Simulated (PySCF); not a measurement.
Molecule: SMILES CC/C=C\C(=O)O, C5H8O2.

Bonds (- single, = double, # triple, : aromatic): C1-C2, C2-C3, C3=C4, C4-C5, C5=O6, C5-O7. C1 carries H8, H9, H10; C2 carries H11, H12; C3 carries H13; C4 carries H14; O7 carries H15. Stereochemistry as in CC/C=C\C(=O)O.

Frames of a GFN2-xTB Langevin trajectory at 300 K; GIAO PBE0/pcSseg-1 shieldings in PySCF 2.14, gas phase, non-relativistic; equivalent atoms averaged within each frame.

Scale: 13C (186.93 ppm), 1H (31.72 ppm) vs TMS; 17O (336.08 ppm) against H2O (reference shieldings calculated alike). The references are static minima.

Question: How do the shifts (ppm) fluctuate along the trajectory?

Answer: 
```
         time (fs)     C5     C3     C4    C2    C1     O6     O7   H14   H15   H13
optimised geometry  171.4  163.1  125.2  28.1  16.1  462.0  206.7  5.94  6.19  6.76
               250  179.2  153.2  127.8  24.0   7.4  476.5  204.0  6.82  6.76  5.81
               425  162.0  159.8  124.7  27.0  14.3  444.5  202.2  6.57  6.21  6.17
               625  167.8  169.6  126.5  28.6  22.5  449.3  233.5  6.09  7.16  6.30
               800  177.0  160.8  126.7  30.1  15.0  454.2  235.1  5.59  6.24  6.37
              1000  178.0  161.2  126.3  28.3  18.0  471.5  230.6  5.84  7.52  7.47
    mean of frames  172.8  160.9  126.4  27.6  15.4  459.2  221.1  6.18  6.78  6.42
standard deviation    7.6    5.8    1.1   2.3   5.5   14.0   16.5  0.50  0.57  0.62
```

5 frames give an uncertainty of the mean of about the standard deviation over 2.2 at best, since frames this close in time may not be independent; classical motion lacks zero-point vibration, and the reference would need the same averaging.

Run times: 6 timed runs behind this (PBE0/pcSseg-1 NMR shielding; inputs of 15 atoms) needed 13 to 27 s of wall time each (median 14 s), on one thread of AMD EPYC 7R13 (where recorded). Some hosts were shared, so the times are rough.
